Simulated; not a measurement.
Gas-phase electronic energies from the program, PBE0-D4/def2-TZVP geometries. CCSD(T)/CBS adds triple-zeta CCSD(T) − MP2 to the extrapolated MP2 energy (def2 sets, frozen cores). This one scheme is used for every species. DFT in def2-TZVPP. B3LYP here is the variant with VWN-RPA as its local correlation; programs differ in this. One conformer a species, not always the lowest.

`NBO[SiH3]` + `C[SiH](N)S` → `C[SiH](S)N[SiH3]` + `NBO`  (ligand exchange at the Si–O bond)

CCSD(T)/CBS gives +0.32 eV.

Problem. Another level gave +0.30 eV. Which?
A. B3LYP/def2-TZVPP
B. PBE-D4/def2-TZVPP
C. HF/def2-TZVPP
D. PBE/def2-TZVPP

Solution. D. PBE 0.30, HF/def2-TZVPP 0.48, B3LYP 0.41, PBE-D4 0.25 eV.

Largest T1 diagnostic among the species: 0.012.

The D4 term adds −0.08 eV with B3LYP and −0.05 eV with PBE0; it sums over pairs of atoms, weighted by their polarisabilities, and B3LYP, whose exchange is more repulsive, gets the larger term. In def2-TZVPP, CCSD(T) changes the Hartree–Fock value by −0.17 eV (the triples alone add −0.02 eV) and MP2 changes it by −0.17 eV.

CCSD(T)/CBS has its own doubt, a few kJ/mol and more with outer-core shells, so smaller differences from it don't rank the levels.

Wall times of runs on species here (7 to 14 atoms): PBE-D4/def2-TZVPP single point (4 runs), 1.5 to 2.2 s each on 2 to 4 threads, plus one NVIDIA H100 GPU for one of the runs; PBE0-D4/def2-TZVP vibrational analysis (2 runs), 62 to 96 s each on 2 threads. They ran on AMD EPYC 7R13 or Arm Neoverse V2 (where recorded). Some hosts and some GPUs were shared, and the program was a development build.
